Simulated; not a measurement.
Computed with an electronic-structure code on PBE0-D4/def2-TZVP structures; ΔE is electronic, products minus reactants. CBS: MP2 limit from def2 TZ/QZ plus the TZ coupled-cluster correction, frozen cores. This one scheme is used for every species. Functionals use def2-TZVPP.

`C#C[Si](C)(C)Cl` + H₂ → `C#C[SiH](C)Cl` + CH₄  (hydrogenolysis of the Si–C bond)

| level | ΔE (kJ/mol) |
| --- | --- |
| PBE0-D4 | -15.1 |
| MP2/def2-TZVPP | -10.6 |
| MP2/def2-QZVPP | -9.5 |
| SCS-MP2/def2-QZVPP | -16.7 |

Problem. What does CCSD(T)/CBS give? (Best estimate.)

Solution. The calculation gave: -14.5 kJ/mol. The listed levels differ from it by -0.6, 3.9, 5.0, -2.2 kJ/mol.

Largest T1 diagnostic among the species: 0.011.

The D4 term adds +11.6 kJ/mol with B3LYP and +6.5 kJ/mol with PBE0; it sums over pairs of atoms, weighted by their polarisabilities, and B3LYP, whose exchange is more repulsive, gets the larger term. In def2-TZVPP, CCSD(T) changes the Hartree–Fock value by +23.6 kJ/mol (the triples alone add +4.4 kJ/mol) and MP2 changes it by +29.6 kJ/mol.

B3LYP here is the variant with VWN-RPA as its local correlation; programs differ in this.

CCSD(T)/CBS has its own doubt, a few kJ/mol and more with outer-core shells, so smaller differences from it don't rank the levels.

Wall times of runs on species here: MP2/def2-QZVPP single point (2 runs), 3.7 to 12 s each. They ran on 2 to 4 threads of AMD EPYC 7R13 (where recorded), plus one NVIDIA H100 GPU for one of the runs. Some shared hosts and GPUs; development build.
